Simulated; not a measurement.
`C1C[SiH2][SiH2]O1`. Total charge 0; spin multiplicity 1.

| atom | x (Å) | y (Å) | z (Å) |
| --- | --- | --- | --- |
| C1 | 0.282 | -0.303 | -1.353 |
| C2 | 1.225 | -0.350 | -0.148 |
| Si3 | 0.182 | -0.240 | 1.436 |
| Si4 | -1.489 | 0.865 | 0.233 |
| O5 | -0.701 | 0.714 | -1.224 |
| H6 | -0.208 | -1.277 | -1.484 |
| H7 | 0.834 | -0.091 | -2.273 |
| H8 | 1.847 | -1.248 | -0.184 |
| H9 | 1.894 | 0.516 | -0.173 |
| H10 | -0.207 | -1.584 | 1.944 |
| H11 | 0.869 | 0.506 | 2.522 |
| H12 | -1.713 | 2.309 | 0.498 |
| H13 | -2.815 | 0.184 | 0.206 |

(1) What are the harmonic wavenumbers in cm⁻¹ at PBE0-D4/def2-TZVP (finite differences of forces, unscaled)? (Best estimate.)

(2) Is this a minimum?

(3) Give the ideal-gas thermochemistry at 298.15 K and 1 bar (rigid rotor, harmonic oscillator; point group C1, symmetry number 1).

(4) And at 400, 500, 600, 800 and 1000 K?

(5) Rotational constants (cm⁻¹)?

## Answers

(1) The program gave: 95, 195, 325, 366, 439, 469, 556, 629, 663, 694, 703, 750, 786, 868, 935, 951, 963, 986, 1103, 1177, 1208, 1301, 1388, 1432, 1517, 2195, 2212, 2224, 2231, 3010, 3058, 3087, 3119.

(2) Yes, all 33 modes are real.

(3) Zero-point energy 249.0 kJ/mol; H(298) − E = 268.8 kJ/mol; entropy 333.2 J/(mol·K), of which translation 166.8, rotation 112.5, vibration 53.9; G(298) − E = 169.4 kJ/mol. Modes under 100 cm⁻¹ are hindered rotations or soft bends, so the harmonic entropy is rough.

(4) 
| T (K) | H − E (kJ/mol) | S (J/mol/K) | G − E (kJ/mol) |
| --- | --- | --- | --- |
| 400 | 281.9 | 371.0 | 133.6 |
| 500 | 297.6 | 405.8 | 94.7 |
| 600 | 315.5 | 438.3 | 52.5 |
| 800 | 356.3 | 496.8 | -41.2 |
| 1000 | 402.0 | 547.7 | -145.7 |

(5) 0.1331, 0.1124, 0.06651.

Wall-clock times of runs on this molecule (13 atoms): PBE0-D4/def2-TZVP relaxation, 27 s; PBE0-D4/def2-TZVP vibrational analysis, 3.7 min. They ran on 4 threads of Arm Neoverse V1. The hosts were shared with other jobs. The program was a development build.
